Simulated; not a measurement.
A short molecular-dynamics run on C₂H₉FGeSi (`C[Si](C)(F)[GeH3]`).

```yaml
crystal:
  periodic: [false, false, false]
  atoms:
    - {symbol: C, position_ang: [-1.702159, 0.690753, 0.363503]}
    - {symbol: Si, position_ang: [0.109660, 0.516564, -0.023850]}
    - {symbol: C, position_ang: [1.107699, 0.148028, 1.502977]}
    - {symbol: F, position_ang: [0.621561, 1.927906, -0.614467]}
    - {symbol: Ge, position_ang: [0.477142, -1.129106, -1.713203]}
    - {symbol: H, position_ang: [-2.274128, 0.953156, -0.529119]}
    - {symbol: H, position_ang: [-1.862023, 1.469867, 1.114048]}
    - {symbol: H, position_ang: [-2.101487, -0.247814, 0.757618]}
    - {symbol: H, position_ang: [0.958080, 0.925408, 2.257422]}
    - {symbol: H, position_ang: [2.174393, 0.093376, 1.275042]}
    - {symbol: H, position_ang: [0.804748, -0.809048, 1.936482]}
    - {symbol: H, position_ang: [0.024855, -2.515923, -1.214397]}
    - {symbol: H, position_ang: [1.965803, -1.235704, -2.089158]}
    - {symbol: H, position_ang: [-0.317044, -0.816866, -2.994097]}
basis:
  gaussian: {orbitals: "6-31G*"}
hamiltonian: {xc: {name: r2SCAN}, dispersion: d3bj}
md: {timestep: 1 fs, n_steps: 50, ensemble: nvt_langevin, temperature: 700, initial_velocities: maxwell_boltzmann, friction: 0.01, seed: 141}
```

```sh
$ dft run in.yaml --threads 4 --pin off --events-out ev --progress --plain --max-ram 11315MiB
```

| step | time (fs) | potential energy (eV) | kinetic (eV) | T (K) | conserved (eV) |
| --- | --- | --- | --- | --- | --- |
| 0 | 0.0 | -69324.0901 | 1.1763 | 650 | – |
| 1 | 1.0 | -69324.0181 | 1.1405 | 630 | – |
| 2 | 2.0 | -69323.8566 | 1.0036 | 555 | – |
| 3 | 3.0 | -69323.7351 | 0.8895 | 492 | – |
| 4 | 4.0 | -69323.7282 | 0.8577 | 474 | – |
| 5 | 5.0 | -69323.7741 | 0.8966 | 495 | – |
| 6 | 6.0 | -69323.7770 | 0.8082 | 447 | – |
| 7 | 7.0 | -69323.6901 | 0.7294 | 403 | – |
| 8 | 8.0 | -69323.5715 | 0.6191 | 342 | – |
| 9 | 9.0 | -69323.5555 | 0.6687 | 370 | – |
| 10 | 10.0 | -69323.6462 | 0.7514 | 415 | – |
| 11 | 11.0 | -69323.6692 | 0.7149 | 395 | – |
| 12 | 12.0 | -69323.5798 | 0.6379 | 352 | – |
| 13 | 13.0 | -69323.4977 | 0.6035 | 334 | – |
| 14 | 14.0 | -69323.4972 | 0.5759 | 318 | – |
| 15 | 15.0 | -69323.5333 | 0.6759 | 374 | – |
| 16 | 16.0 | -69323.5385 | 0.6683 | 369 | – |
| 17 | 17.0 | -69323.4827 | 0.6061 | 335 | – |
| 18 | 18.0 | -69323.4170 | 0.5295 | 293 | – |
| 19 | 19.0 | -69323.4255 | 0.5130 | 283 | – |
| 20 | 20.0 | -69323.5538 | 0.5904 | 326 | – |
| 21 | 21.0 | -69323.6800 | 0.7956 | 440 | – |
| 22 | 22.0 | -69323.6493 | 0.7567 | 418 | – |
| 23 | 23.0 | -69323.5392 | 0.6288 | 347 | – |
| 24 | 24.0 | -69323.5074 | 0.5789 | 320 | – |
| 25 | 25.0 | -69323.5437 | 0.7143 | 395 | – |
| 26 | 26.0 | -69323.5454 | 0.6596 | 364 | – |
| 27 | 27.0 | -69323.5151 | 0.6251 | 345 | – |
| 28 | 28.0 | -69323.5056 | 0.6774 | 374 | – |
| 29 | 29.0 | -69323.5126 | 0.6970 | 385 | – |
| 30 | 30.0 | -69323.5419 | 0.8022 | 443 | – |
| 31 | 31.0 | -69323.5969 | 0.8033 | 444 | – |
| 32 | 32.0 | -69323.6110 | 0.7458 | 412 | – |
| 33 | 33.0 | -69323.5050 | 0.5887 | 325 | – |
| 34 | 34.0 | -69323.3693 | 0.4185 | 231 | – |
| 35 | 35.0 | -69323.3562 | 0.4748 | 262 | – |
| 36 | 36.0 | -69323.4413 | 0.5468 | 302 | – |
| 37 | 37.0 | -69323.5097 | 0.6031 | 333 | – |
| 38 | 38.0 | -69323.5189 | 0.6132 | 339 | – |
| 39 | 39.0 | -69323.4781 | 0.6204 | 343 | – |
| 40 | 40.0 | -69323.4192 | 0.5966 | 330 | – |
| 41 | 41.0 | -69323.4123 | 0.5813 | 321 | – |
| 42 | 42.0 | -69323.5112 | 0.6533 | 361 | – |
| 43 | 43.0 | -69323.6073 | 0.7639 | 422 | – |
| 44 | 44.0 | -69323.5720 | 0.7744 | 428 | – |
| 45 | 45.0 | -69323.4574 | 0.6592 | 364 | – |
| 46 | 46.0 | -69323.4335 | 0.6445 | 356 | – |
| 47 | 47.0 | -69323.4884 | 0.7116 | 393 | – |
| 48 | 48.0 | -69323.5138 | 0.8545 | 472 | – |
| 49 | 49.0 | -69323.4501 | 0.8594 | 475 | – |
| 50 | 50.0 | -69323.2944 | 0.7018 | 388 | – |

Velocities are drawn at the set temperature; a run this short doesn't reach equilibrium.

Frames (Å, forces in eV/Å):

```xyz
14
time=0.0 fs
C    -1.702    0.691    0.364    0.020   -0.064    0.011
Si    0.110    0.517   -0.024   -0.021   -0.368   -0.123
C     1.108    0.148    1.503   -0.041   -0.053   -0.014
F     0.622    1.928   -0.614    0.176    0.491   -0.202
Ge    0.477   -1.129   -1.713   -0.045    0.098    0.158
H    -2.274    0.953   -0.529   -0.100    0.037   -0.091
H    -1.862    1.470    1.114   -0.048    0.097    0.095
H    -2.101   -0.248    0.758   -0.094   -0.102    0.056
H     0.958    0.925    2.257    0.000    0.088    0.114
H     2.174    0.093    1.275    0.140   -0.010    0.006
H     0.805   -0.809    1.936   -0.008   -0.119    0.091
H     0.025   -2.516   -1.214   -0.002   -0.053   -0.021
H     1.966   -1.236   -2.089    0.033   -0.026   -0.031
H    -0.317   -0.817   -2.994   -0.009   -0.018   -0.048
14
time=4.0 fs
C    -1.698    0.657    0.358   -0.410    0.213   -0.140
Si    0.123    0.504   -0.014    0.111    0.177   -0.693
C     1.101    0.192    1.497   -1.154   -1.058    3.131
F     0.647    1.947   -0.577   -0.199   -0.061   -0.073
Ge    0.472   -1.135   -1.724   -1.448    0.188    0.826
H    -2.242    0.978   -0.543   -0.004   -0.483   -0.167
H    -1.816    1.565    0.984   -0.072   -0.644    0.479
H    -2.171   -0.279    0.773    0.374    1.086   -0.174
H     0.917    0.964    2.337    0.326   -0.812   -1.334
H     2.160    0.105    1.328    0.672    0.060   -0.102
H     0.769   -0.807    2.013    0.533    1.474   -1.004
H    -0.136   -2.472   -1.143    0.150    0.389   -0.455
H     1.848   -1.384   -2.180    1.243   -0.246   -0.278
H    -0.301   -0.600   -2.950   -0.122   -0.284   -0.016
14
time=8.0 fs
C    -1.700    0.621    0.353    0.771    2.514   -0.528
Si    0.131    0.506   -0.006    0.646    0.210   -0.483
C     1.093    0.224    1.535    2.415   -0.159   -1.721
F     0.673    1.965   -0.539   -0.483   -0.346   -0.061
Ge    0.461   -1.138   -1.730   -0.076    0.216    0.190
H    -2.224    0.952   -0.543   -0.242   -0.383   -0.461
H    -1.776    1.558    0.961   -0.090   -0.749    0.258
H    -2.204   -0.195    0.799   -0.470   -0.959    0.623
H     0.944    0.931    2.283   -0.297    1.966    1.305
H     2.218    0.141    1.356   -1.338    0.146    0.111
H     0.795   -0.654    1.999   -0.602   -2.382    0.864
H    -0.258   -2.413   -1.106    0.240    0.412   -0.631
H     1.900   -1.522   -2.264   -0.609    0.154    0.322
H    -0.326   -0.437   -2.906    0.135   -0.639    0.213
14
time=12.0 fs
C    -1.700    0.599    0.339   -0.588   -0.225   -0.255
Si    0.134    0.512   -0.001    1.182   -0.067   -0.036
C     1.110    0.251    1.567   -2.664   -0.661    1.241
F     0.701    1.976   -0.506   -0.650   -0.406   -0.119
Ge    0.448   -1.141   -1.732    0.594    0.469    0.181
H    -2.228    0.884   -0.593   -0.034   -0.238    0.349
H    -1.764    1.454    0.994   -0.269    0.732    0.469
H    -2.266   -0.215    0.873    0.843    0.393   -0.718
H     0.975    1.084    2.300   -0.252   -0.615   -0.326
H     2.128    0.200    1.399    2.451   -0.237   -0.592
H     0.785   -0.743    2.013    0.355    1.099   -0.111
H    -0.369   -2.319   -1.135    0.097   -0.077   -0.425
H     1.897   -1.608   -2.292   -1.096    0.333    0.490
H    -0.329   -0.377   -2.844    0.030   -0.501   -0.148
14
time=16.0 fs
C    -1.715    0.572    0.322    0.196    0.361    0.766
Si    0.137    0.512    0.001    1.338    0.109    0.187
C     1.109    0.268    1.598    0.862   -0.126   -0.201
F     0.726    1.986   -0.477   -0.785   -0.576   -0.159
Ge    0.436   -1.148   -1.735   -0.437    1.346    0.901
H    -2.234    0.779   -0.613   -0.350    0.288    0.045
H    -1.814    1.388    1.061   -0.251    0.341   -0.540
H    -2.238   -0.241    0.854    0.570   -0.333   -0.474
H     0.952    1.159    2.287   -0.063   -1.315   -0.418
H     2.239    0.235    1.380   -1.559   -0.069    0.265
H     0.786   -0.741    1.982    0.412    1.025    0.393
H    -0.466   -2.224   -1.195   -0.280   -0.719   -0.041
H     1.754   -1.640   -2.251    0.538   -0.225   -0.131
H    -0.324   -0.385   -2.808   -0.191   -0.107   -0.594
14
time=20.0 fs
C    -1.727    0.559    0.318    0.728    0.464    0.393
Si    0.146    0.508    0.008    1.086    0.518    0.252
C     1.121    0.284    1.628    1.144   -0.905   -2.887
F     0.746    1.990   -0.462   -0.807   -0.785   -0.138
Ge    0.422   -1.153   -1.736   -1.814    1.534    1.360
H    -2.269    0.686   -0.607   -0.325    0.540   -0.459
H    -1.916    1.378    1.037   -0.213   -0.049   -0.415
H    -2.162   -0.336    0.750    0.276   -0.529    0.315
H     0.891    1.086    2.260   -0.292    1.251    1.354
H     2.231    0.261    1.381   -1.232    0.056    0.441
H     0.813   -0.665    2.003   -0.067   -0.887    0.942
H    -0.585   -2.189   -1.243    0.015   -0.495   -0.068
H     1.688   -1.676   -2.187    1.579   -0.721   -0.515
H    -0.323   -0.410   -2.833   -0.078    0.008   -0.576
14
time=24.0 fs
C    -1.726    0.552    0.311   -0.742   -1.168   -1.008
Si    0.161    0.509    0.009    0.539    0.721    0.332
C     1.138    0.288    1.633   -5.138   -0.487    1.176
F     0.762    1.987   -0.454   -0.655   -0.728   -0.188
Ge    0.404   -1.154   -1.734   -0.414    0.081    0.300
H    -2.359    0.645   -0.627    0.921    0.196    0.698
H    -2.023    1.375    0.971   -0.032   -0.226    0.215
H    -2.083   -0.469    0.691    0.619    1.342    0.055
H     0.772    1.105    2.351    0.767   -0.863   -0.937
H     2.140    0.334    1.441    2.994    0.011   -0.167
H     0.777   -0.685    2.103    0.911    0.898   -0.395
H    -0.697   -2.208   -1.306    0.627    0.069   -0.157
H     1.782   -1.793   -2.167   -0.647    0.234    0.233
H    -0.310   -0.468   -2.925    0.250   -0.080   -0.159
14
time=28.0 fs
C    -1.729    0.542    0.294    0.843    0.828   -0.103
Si    0.178    0.515    0.008   -0.143    0.606    0.439
C     1.108    0.277    1.648    1.039    1.256    0.139
F     0.763    1.980   -0.448   -0.348   -0.425   -0.258
Ge    0.386   -1.155   -1.731   -0.193   -0.358   -0.693
H    -2.333    0.634   -0.589   -0.025   -0.085   -1.104
H    -2.152    1.358    0.910    0.550   -0.463    0.437
H    -1.947   -0.446    0.666   -0.371   -0.474    0.712
H     0.747    1.097    2.342    0.450   -0.414   -0.790
H     2.279    0.426    1.515   -2.397   -0.609    0.370
H     0.817   -0.618    2.197    0.475   -0.519   -0.108
H    -0.721   -2.247   -1.364    0.673    0.337   -0.088
H     1.775   -1.888   -2.155   -1.018    0.574    0.436
H    -0.257   -0.522   -3.056    0.465   -0.254    0.612
14
time=32.0 fs
C    -1.727    0.544    0.271    1.205   -0.650    0.200
Si    0.185    0.525    0.002   -0.575   -0.061    0.661
C     1.084    0.275    1.655    0.445   -0.669   -0.588
F     0.761    1.972   -0.441    0.020    0.152   -0.386
Ge    0.366   -1.149   -1.731    0.193    0.791   -0.422
H    -2.281    0.629   -0.657   -0.090   -0.481   -0.496
H    -2.197    1.288    0.907    0.357    0.245    0.588
H    -1.831   -0.469    0.735   -0.552    0.540   -0.363
H     0.810    1.099    2.248   -1.099    1.478    1.000
H     2.158    0.470    1.637    0.350   -0.515   -0.624
H     0.906   -0.597    2.286   -0.113   -0.331   -0.294
H    -0.630   -2.222   -1.446   -0.641   -0.710    0.414
H     1.653   -1.888   -2.074    0.397    0.015    0.133
H    -0.156   -0.624   -3.098    0.103    0.193    0.174
14
time=36.0 fs
C    -1.717    0.545    0.253    0.510   -0.956   -0.156
Si    0.182    0.535   -0.003   -0.784   -0.540    0.701
C     1.059    0.278    1.653   -0.464    0.943    1.667
F     0.757    1.970   -0.438    0.214    0.506   -0.479
Ge    0.348   -1.141   -1.733   -0.006    0.311    0.380
H    -2.254    0.558   -0.737    0.296   -0.106    1.014
H    -2.183    1.239    0.972    0.315    0.109   -0.300
H    -1.793   -0.477    0.733   -0.438    0.658   -0.605
H     0.791    1.247    2.245   -0.232   -1.702   -0.554
H     2.118    0.436    1.651    1.139   -0.004   -0.877
H     0.993   -0.636    2.312   -0.738    0.828   -0.713
H    -0.640   -2.252   -1.471   -0.525   -0.364    0.383
H     1.605   -1.913   -1.983    0.929   -0.230    0.086
H    -0.054   -0.708   -3.116   -0.215    0.548   -0.546
14
time=40.0 fs
C    -1.698    0.533    0.235    1.327    0.153    0.331
Si    0.175    0.541   -0.004   -0.589   -0.958    0.688
C     1.030    0.285    1.667    3.398   -0.416   -1.556
F     0.756    1.972   -0.438    0.163    0.535   -0.437
Ge    0.330   -1.130   -1.731    0.380   -1.599    0.469
H    -2.194    0.473   -0.708   -0.774    0.635   -0.789
H    -2.117    1.201    0.978   -0.239    0.636   -0.184
H    -1.862   -0.436    0.640   -0.133   -1.368    0.634
H     0.766    1.172    2.182   -0.522    0.943    1.146
H     2.209    0.402    1.544   -2.167   -0.046   -0.162
H     1.004   -0.606    2.283   -0.820   -0.290    0.098
H    -0.699   -2.349   -1.417    0.512    0.958   -0.072
H     1.681   -1.950   -1.858   -0.373    0.485    0.127
H     0.012   -0.720   -3.159   -0.162    0.332   -0.294
14
time=44.0 fs
C    -1.671    0.512    0.225   -1.143   -1.215    0.065
Si    0.165    0.542    0.003   -0.017   -0.628    0.140
C     1.037    0.290    1.658   -1.622    0.226   -0.338
F     0.764    1.985   -0.444   -0.187   -0.032   -0.214
Ge    0.311   -1.120   -1.730    1.304   -1.051   -0.236
H    -2.218    0.464   -0.745    0.163    0.870    0.462
H    -2.067    1.243    0.954   -0.160   -0.089   -0.487
H    -1.956   -0.521    0.601    0.612    0.910    0.124
H     0.650    1.169    2.231    0.715   -0.470   -0.060
H     2.066    0.333    1.424    1.550    0.569    0.134
H     0.896   -0.619    2.239   -0.419   -0.204   -0.042
H    -0.663   -2.307   -1.375    0.081    0.499   -0.117
H     1.734   -1.924   -1.724   -0.899    0.673   -0.099
H     0.055   -0.696   -3.233    0.020   -0.058    0.667
14
time=48.0 fs
C    -1.656    0.481    0.218   -1.643    0.434   -0.093
Si    0.152    0.545    0.016    0.649    0.101   -0.993
C     1.027    0.299    1.642   -1.011   -0.129   -0.044
F     0.777    1.998   -0.452   -0.561   -0.517   -0.034
Ge    0.292   -1.115   -1.726    1.122    0.666   -0.109
H    -2.250    0.545   -0.706    0.358    0.384   -0.216
H    -2.042    1.279    0.871   -0.155   -0.337    0.237
H    -1.967   -0.522    0.553    0.282    0.217    0.582
H     0.594    1.154    2.267    1.254   -0.849   -0.542
H     2.095    0.324    1.337   -0.337    0.252    1.072
H     0.727   -0.654    2.137    0.494    0.492   -0.255
H    -0.651   -2.215   -1.339   -0.666   -0.494    0.055
H     1.660   -1.787   -1.647    0.363   -0.225   -0.131
H     0.122   -0.711   -3.227   -0.149    0.004    0.470
14
time=50.0 fs
C    -1.662    0.466    0.215   -0.529    1.366   -0.122
Si    0.143    0.546    0.023    0.961    0.633   -1.532
C     1.013    0.307    1.638    1.561   -1.020   -2.082
F     0.785    2.004   -0.456   -0.757   -0.745    0.022
Ge    0.283   -1.114   -1.725    0.056    0.952    0.311
H    -2.245    0.620   -0.671   -0.086    0.028   -1.147
H    -2.027    1.263    0.838   -0.405    0.214    1.113
H    -1.940   -0.508    0.543   -0.276   -0.875    0.817
H     0.638    1.084    2.251    0.207    1.284    0.919
H     2.146    0.335    1.346   -1.931   -0.074    1.317
H     0.643   -0.614    2.064    0.507   -0.710    0.371
H    -0.698   -2.194   -1.313   -0.389   -0.322   -0.073
H     1.622   -1.711   -1.626    1.343   -0.835   -0.049
H     0.145   -0.717   -3.207   -0.260    0.103    0.133
```

It took 68 s on 4 threads of an Intel Xeon 6975P-C on a shared host, with 0.53 GiB of host memory at the peak.
